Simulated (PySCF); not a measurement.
A PySCF script (with the pyscf-properties extension) for the NMR shieldings of `InChI=1S/C6H12SeSi/c1-2-3-4-8-5-7-6-8/h3-4,8H,2,5-6H2,1H3/b4-3-`, on a GFN2-xTB geometry:

```python
import basis_set_exchange as bse
import numpy as np
from pyscf import gto, dft
from pyscf.prop import nmr

atoms = """
C     2.647821    0.849426    0.288808
C     1.952323   -0.236013   -0.533908
C     1.260990   -1.211752    0.357144
C    -0.054067   -1.366529    0.450668
Si   -1.332734   -0.412236   -0.539757
C    -1.433125    1.471424   -0.180017
Se   -3.321591    1.361468    0.421822
C    -3.095927   -0.595606    0.187368
H     1.917724    1.395496    0.881350
H     3.378327    0.410080    0.964444
H     3.159009    1.551732   -0.364924
H     2.701546   -0.763809   -1.130398
H     1.231756    0.223156   -1.212283
H     1.925637   -1.799591    0.981398
H    -0.430954   -2.103334    1.149459
H    -1.325435   -0.664136   -1.988635
H    -0.806699    1.843982    0.627355
H    -1.345091    2.138419   -1.033726
H    -3.858045   -0.987786   -0.480008
H    -3.176614   -1.093713    1.150803
"""
names = dict.fromkeys(["C", "Si", "Se", "H"], "pcSseg-1")
basis = {el: gto.basis.parse(bse.get_basis(n, elements=[el], fmt="nwchem")) for el, n in names.items()}
mol = gto.M(atom=atoms, basis=basis, charge=0, verbose=0)
mf = dft.RKS(mol, xc="PBE0")
mf.grids.level = 2
mf.grids.alignment = dft.numint.BLKSIZE   # the property module wants whole blocks of grid points
mf.conv_tol = 1e-9
mf.kernel()

calc = nmr.RKS(mf)   # GIAO
C = mf.mo_coeff
Co = C[:, mf.mo_occ > 0]
resp = mf.gen_response(singlet=True, hermi=2)
def vind(x):   # induced exchange potential for any number of trial vectors
    d = np.einsum("pi,xij,qj->xpq", C, 2 * x.reshape(-1, C.shape[1], Co.shape[1]), Co, optimize=True)
    return np.einsum("xpq,pi,qj->xij", resp(d - d.transpose(0, 2, 1)), C, Co, optimize=True).ravel()
mo1, _ = nmr.rhf.solve_mo1(calc, with_cphf=vind)
sigma = calc.kernel(mo1)
for i, s in enumerate(sigma):   # ppm
    print("%2d %-2s %9.2f" % (i, mol.atom_pure_symbol(i), np.trace(s) / 3))
```

**Question.** What are the results?

**Answer.** 
```
 0 C     170.43
 1 C     151.95
 2 C      23.32
 3 C      55.28
 4 Si    358.78
 5 C     171.00
 6 Se   1598.18
 7 C     174.22
 8 H      30.84
 9 H      30.57
10 H      30.51
11 H      29.46
12 H      30.04
13 H      24.91
14 H      25.75
15 H      25.71
16 H      29.21
17 H      29.35
18 H      29.42
19 H      29.16
```

These numbers come from an equivalent density-fitted implementation of the same equations, which agrees with the script to about 0.01 ppm for H and up to a few tenths of a ppm for heavy atoms, so last digits may differ.

Relativistic effects, spin–orbit coupling among them, are left out; they matter for Se and for the light atoms bonded to it.

Size and cost of the density-fitted run: 227 basis functions, 64 s wall time on 1 thread of an Arm Neoverse V2, shared host; peak memory 1 GiB.
